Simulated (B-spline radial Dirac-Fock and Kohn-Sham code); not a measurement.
Form factor and incoherent scattering function of Np¹⁸⁺

System: Np¹⁸⁺, configuration 1s2 2s2 2p6 3s2 3p6 3d10 4s2 4p6 4d10 4f14 5s2 5p6 5d7.

Input of the calculation (task.json; shells as n, l, electrons):

```json
{"items": [{
  "Z": 93,
  "q": 18,
  "cfg": [[1, 0, 2], [2, 0, 2], [2, 1, 6], [3, 0, 2], [3, 1, 6], [3, 2, 10], [4, 0, 2], [4, 1, 6], [4, 2, 10], [4, 3, 14], [5, 0, 2], [5, 1, 6], [5, 2, 7]],
  "A": 237,
  "rrms": 5.7436,
  "do": ["scatter"],
  "s": [0.0, 0.04, 0.05, 0.06, 0.07, 0.09, 0.12, 0.15, 0.18, 0.23, 0.29, 0.36, 0.45, 0.57, 0.71, 0.89, 1.12, 1.41, 1.76, 2.21, 2.77, 3.48, 4.36],
  "pz": [0, 0.1, 0.2, 0.3, 0.4, 0.5, 0.6, 0.8, 1.0, 1.2, 1.4, 1.6, 1.8, 2.0, 2.5, 3.0, 4.0, 5.0, 7.0, 10.0, 15.0, 20.0, 30.0, 40.0, 60.0, 100.0],
  "hv_scatter": [2000, 8047.8, 10000, 17479.3, 20000, 30000, 100000, 1000000]
}]}
```

Command: `python xray_run.py task.json out`

Calculated with a B-spline atomic structure program, using relativistic Hartree-Fock (Dirac-Fock) wave functions, averaged over the configuration. f₀ is the Fourier transform of the spherical electron density, S the Waller-Hartree incoherent function, and s = sin θ/λ.

```tsv
s (Å⁻¹)	f₀	S
0	75.000	0.000
0.04	74.836	0.138
0.05	74.743	0.215
0.06	74.631	0.308
0.07	74.499	0.418
0.09	74.175	0.685
0.12	73.547	1.197
0.15	72.755	1.828
0.18	71.812	2.564
0.23	69.940	3.972
0.29	67.288	5.861
0.36	63.802	8.191
0.45	59.021	11.196
0.57	52.715	15.056
0.71	46.135	19.321
0.89	39.308	24.366
1.12	32.724	29.807
1.41	26.400	35.174
1.76	20.727	40.460
2.21	16.232	46.259
2.77	13.323	52.154
3.48	10.733	57.444
4.36	7.945	61.632
```

f₀ starts at the number of electrons, 75, and has fallen to half at s ≈ 0.95 Å⁻¹. The sum of ⟨r²⟩ over the electrons is 13.98 bohr².
